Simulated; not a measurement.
Reactions of CH₃BCl₂ (`ClBCCl`).

Computed with an electronic-structure code on PBE0-D4/def2-TZVP structures; ΔE is electronic, products minus reactants. CCSD(T)/CBS is the MP2 limit (def2-TZVPP, def2-QZVPP) plus CCSD(T) − MP2 in def2-TZVPP, frozen cores. This one scheme is used for every species. DFT in def2-TZVPP. B3LYP here is the variant with VWN-RPA as its local correlation; programs differ in this. def2 core potentials past Kr. For Ge, Te outer-core shells are correlated without core-valence functions, which leaves a few kJ/mol of doubt a bond. Scalar relativity is left out up to krypton. Each species was taken in one conformer, which may not be the lowest. Close contacts that the SMILES don't draw, and that count in the energies: Cl···B 2.17 Å in `C[SiH2]BCCl`; Cl···B 2.18 Å in `[AlH2][BH]CCl`.

| reaction | CCSD(T)/CBS(def2) (kJ/mol) |
| --- | --- |
| `ClBCCl` + `C/N=C/Cl` → `BCCl` + `CN=C(Cl)Cl` | 156 |
| `ClBCCl` + `[OH][GeH3]` → `ClBC[O][GeH3]` + HCl | 31 |
| `ClBCCl` + `C=CC(=C)CF` → `FB(Cl)CCl` + `C=CC(=C)C` | -228 |
| `ClBCCl` + `OCS` → `SCOBCl` + `CCl` | -145 |
| `ClBCCl` + H₂Te → `ClB[TeH]` + `CCl` | ? |
| `ClBCCl` + `C[SiH2][GeH3]` → `C[SiH2]BCCl` + `[Cl][GeH3]` | ? |
| `ClBCCl` + `CNC=N` → `N=CNBCl` + `CCCl` | -141 |
| `ClBCCl` + `O[SiH2]O` → `O[SiH](O)CCl` + `BCl` | 3 |
| `ClBCCl` + `[AlH3]` → `[AlH2][BH]CCl` + HCl | 118 |
| `ClBCCl` + H₂O → `OBCCl` + HCl | ? |

(1) Fill in the missing values. (An estimate is asked.)

Largest T1 diagnostic: 0.014, for `ClB[TeH]`.

Results:

(1) Computed: `ClBCCl` + H₂Te → `ClB[TeH]` + `CCl`: -62.0 kJ/mol; `ClBCCl` + `C[SiH2][GeH3]` → `C[SiH2]BCCl` + `[Cl][GeH3]`: +54.7 kJ/mol; `ClBCCl` + H₂O → `OBCCl` + HCl: -59.0 kJ/mol.

Wall-clock times of runs on species here (2 to 13 atoms): PBE0-D4/def2-TZVPP single point (28 runs), 0.2 to 8.1 s each; MP2/def2-QZVPP single point (21 runs), 4.9 to 40 s each; PBE0-D4/def2-TZVP relaxation (28 runs), 0.65 s to 3.3 min each; PBE0-D4/def2-TZVP vibrational analysis (23 runs), 0.8 s to 3.5 min each. They ran on 2 to 4 threads of various AMD EPYC, Arm Neoverse and Intel Xeon processors (where recorded). Some hosts were shared, so the times are rough. The program was a development build.
